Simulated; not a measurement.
Bk86+, 11 electrons, occupied as [Ne] 3s1.

Calculated with a radial shooting solver on a logarithmic mesh with Libxc functionals: Dirac Kohn-Sham, PBE, spin-unpolarised, spherical densities, point nucleus.

Energy parts (eV):
| part | energy |
|---|---|
| total | -575296.37 |
| kinetic | 782895.56 |
| electron-nucleus | -1387183.11 |
| Hartree | 34706.14 |
| exchange-correlation | -5714.97 |

Orbitals (lengths in bohr, moments of r in powers of bohr; r(max) is where P^2 peaks):
\begin{tabular}{lrrrrr}
orbital & occ. & eigenvalue (eV) & r(max) & <r^2> & <1/r> \\ \hline
1s1/2 & 2 & -141240.8 & 0.007328 & 0.0002234 & 136.3 \\
2s1/2 & 2 & -33859.29 & 0.04433 & 0.003183 & 35.31 \\
2p1/2 & 2 & -33130.77 & 0.03109 & 0.002160 & 35.07 \\
2p3/2 & 4 & -27974.74 & 0.04053 & 0.003250 & 24.61 \\
3s1/2 & 1 & -13877.28 & 0.1204 & 0.01821 & 13.87 \\
3p1/2 & 0 & -13627.96 & 0.1103 & 0.01595 & 13.74 \\
3p3/2 & 0 & -12185.70 & 0.1266 & 0.02030 & 10.81 \\
4s1/2 & 0 & -7439.010 & 0.2390 & 0.06253 & 7.217 \\
\end{tabular}

The highest occupied level is 3s1/2 at -13877.3 eV. Summed over all electrons, <r^2> = 0.04234 bohr^2, which gives a Langevin (diamagnetic) susceptibility term of -0.0335 x 10^-6 cm^3/mol.

The run behind this took 0.05 s of wall time on one thread (processor not recorded).
